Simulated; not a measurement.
Values are calculated unless marked as measured or tabulated.
Neutral seaborgium inside a hard spherical wall (all orbitals vanish at R), configuration held at [Rn] 5f14 6d4 7s2 and not refilled when levels cross. Code: a radial shooting solver on a logarithmic mesh with Libxc functionals. Model: scalar-relativistic Kohn-Sham, LDA (Slater exchange, VWN5 correlation), spin-polarised, spherical densities, finite nucleus; open shells are filled with parallel spins first (spin-orbit coupling, left out, can overturn this in heavy ions); Fermi nuclear charge, rms radius 5.97 fm (estimated from 0.836 A^(1/3) + 0.57 fm). Eigenvalues in eV for spin up, with the zero of energy where the potential of the charges vanishes at infinity; a dash marks a level that is unbound or too diffuse for the functional's potential to be trusted. A positive occupied level is held by the wall or, in an anion where self-interaction has pushed it up, behind a barrier. The pressure on the wall is -dE/dV.

| R (bohr) | E (hartree) | kinetic (hartree) | e(6p) | e(5f) | e(7s) | e(6d) | e(7p, empty) | e(7d, empty) | pressure (GPa) |
|---|---|---|---|---|---|---|---|---|---|
| free | -40435.4022 | 51203.382 | -40.958 | -29.700 | -7.599 | -4.523 | -1.486 | - | 0 |
| 10 | -40435.4020 | 51203.385 | -40.934 | -29.675 | -7.580 | -4.501 | -1.365 | 2.885 | 0.00831 |
| 6 | -40435.3561 | 51203.720 | -39.626 | -28.305 | -6.474 | -3.340 | 1.196 | 11.001 | 3.85 |
| 5 | -40435.2329 | 51204.416 | -37.715 | -26.253 | -4.502 | -1.541 | 4.896 | 18.933 | 20.9 |
| 4 | -40434.7441 | 51206.722 | -33.431 | -21.493 | 1.421 | 3.048 | 15.110 | 37.024 | 136 |
| 3 | -40432.3459 | 51217.068 | -22.736 | -9.260 | 23.444 | 17.010 | 49.359 | 87.063 | 1360 |
| 1.5 | -40347.1779 | 51531.796 | 149.02 | 125.83 | 436.04 | 247.35 | 552.64 | 668.42 | 277000 |

Cost: 7 timed runs behind this took 0.41 to 0.5 s of wall time each (median 0.44 s), on one thread (processor not recorded).
